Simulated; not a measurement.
Reactions of H7NOSi2 (`N[SiH](O)[SiH3]`).

Gas-phase electronic energies from the program, PBE0-D4/def2-TZVP geometries. CCSD(T)/CBS adds triple-zeta CCSD(T) − MP2 to the extrapolated MP2 energy (def2 sets, frozen cores). This one scheme is used for every species. Double bonds are as drawn, so ΔE can hold a change between cis and trans. Functionals use def2-TZVPP. B3LYP here is the variant with VWN-RPA as its local correlation; programs differ in this. No spin–orbit coupling; open shells (•) take unrestricted orbitals. For Ga, Se outer-core shells are correlated without core-valence functions, which leaves a few kJ/mol of doubt a bond. Scalar relativity is left out up to krypton. One conformer a species, not always the lowest.

| reaction | CCSD(T)/CBS(def2) (kJ/mol) |
| --- | --- |
| `N[SiH](O)[SiH3]` → `O[SiH3]` + `N[SiH]` | 171 |
| `N[SiH](O)[SiH3]` + `CC[N](C)[GaH][CH3]` → `C[Si](N)(O)[SiH3]` + `CC[N](C)[GaH2]` | ? |
| `N[SiH](O)[SiH3]` + CH₃OH → `CO[SiH](O)[SiH3]` + NH₃ | -48 |
| `N[SiH](O)[SiH3]` + H₂Se → `N[SiH]([SiH3])[SeH]` + H₂O | 30 |
| `N[SiH](O)[SiH3]` + `[SiH3]BN[SiH3]` → `N[Si](O)([SiH3])[SiH3]` + `BN[SiH3]` | -14 |
| `N[SiH](O)[SiH3]` + H₂S → `N[SiH](O)S` + SiH₄ | ? |
| `N[SiH](O)[SiH3]` + HCl → `N[SiH](O)Cl` + SiH₄ | -125 |
| `N[SiH](O)[SiH3]` + `C/C=N/C` → `C/C=N\[SiH3]` + `C[SiH](N)O` | -100 |
| `N[SiH](O)[SiH3]` + `[NH2][Al]1[NH][SiH2]1` → `N[SiH2][SiH](N)O` + `[NH]1[AlH][SiH2]1` | 48 |
| `N[SiH](O)[SiH3]` → `[SiH3]`• + `N[SiH]O`• | ? |

(1) Fill in the missing values. (Estimate.)

Largest T1 diagnostic: 0.015, for `N[SiH]`.

## Answers

(1) The program gave: `N[SiH](O)[SiH3]` + `CC[N](C)[GaH][CH3]` → `C[Si](N)(O)[SiH3]` + `CC[N](C)[GaH2]`: -10.8 kJ/mol; `N[SiH](O)[SiH3]` + H₂S → `N[SiH](O)S` + SiH₄: -77.7 kJ/mol; `N[SiH](O)[SiH3]` → `[SiH3]`• + `N[SiH]O`•: +339.3 kJ/mol.

Wall-clock times of runs on species here (2 to 18 atoms): PBE0-D4/def2-TZVPP single point (28 runs), 0.2 to 13 s each on 2 to 4 threads, plus one NVIDIA H100 GPU for 3 of the runs; PBE0-D4/def2-TZVP vibrational analysis (24 runs), 0.8 s to 4.1 min each on 2 to 4 threads. They ran on various AMD EPYC, Arm Neoverse and Intel Xeon processors (where recorded). Some hosts and some GPUs were shared with other jobs. The program was a development build.
